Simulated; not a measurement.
Pa54+, configuration [Kr] 4d1.

Calculated with a radial shooting solver on a logarithmic mesh with Libxc functionals: non-relativistic Kohn-Sham, LB94 model potential, spin-polarised, spherical densities, point nucleus; open shells are filled with parallel spins first (spin-orbit coupling, left out, can overturn this in heavy ions); relativity is left out, which matters for an element this heavy.

Energy parts (hartree):
| part | energy |
|---|---|
| kinetic | 22819.5719 |
| electron-nucleus | -49631.4550 |
| Hartree | 4322.0059 |
(The LB94 potential has no energy functional, so no total or exchange-correlation energy is given.)

Orbitals (lengths in bohr, moments of r in powers of bohr):
| orbital | occ. | eigenvalue (hartree) | <r^2> | <r^4> | <1/r> |
|---|---|---|---|---|---|
| 1s down | 1 | -3724.647 | 0.0003684 | 3.414e-07 | 90.48 |
| 1s up | 1 | -3724.643 | 0.0003684 | 3.414e-07 | 90.48 |
| 2s up | 1 | -733.5782 | 0.005643 | 0.00005311 | 21.47 |
| 2s down | 1 | -733.5490 | 0.005642 | 0.00005310 | 21.48 |
| 2p up | 3 | -713.5010 | 0.004142 | 0.00003290 | 21.53 |
| 2p down | 3 | -713.4860 | 0.004141 | 0.00003289 | 21.53 |
| 3s down | 1 | -259.9195 | 0.03293 | 0.001584 | 8.594 |
| 3s up | 1 | -259.9083 | 0.03292 | 0.001584 | 8.596 |
| 3p up | 3 | -250.3785 | 0.02995 | 0.001364 | 8.559 |
| 3p down | 3 | -250.3778 | 0.02996 | 0.001365 | 8.557 |
| 3d up | 5 | -232.8951 | 0.02255 | 0.0008568 | 8.490 |
| 3d down | 5 | -232.8654 | 0.02256 | 0.0008573 | 8.488 |
| 4s up | 1 | -127.4174 | 0.1230 | 0.02076 | 4.362 |
| 4s down | 1 | -127.3082 | 0.1230 | 0.02076 | 4.363 |
| 4p up | 3 | -123.0857 | 0.1200 | 0.02008 | 4.322 |
| 4p down | 3 | -122.9802 | 0.1200 | 0.02007 | 4.324 |
| 4d up | 1 | -115.4703 | 0.1107 | 0.01775 | 4.241 |
| 4d down | 0 | -115.3816 | 0.1106 | 0.01773 | 4.245 |

The highest occupied level is 4d up at -3142.1 eV. The electron density at the nucleus is 5.446e+05 e/bohr^3.

Timing: the run behind this took 0.14 s of wall time on one thread (processor not recorded).
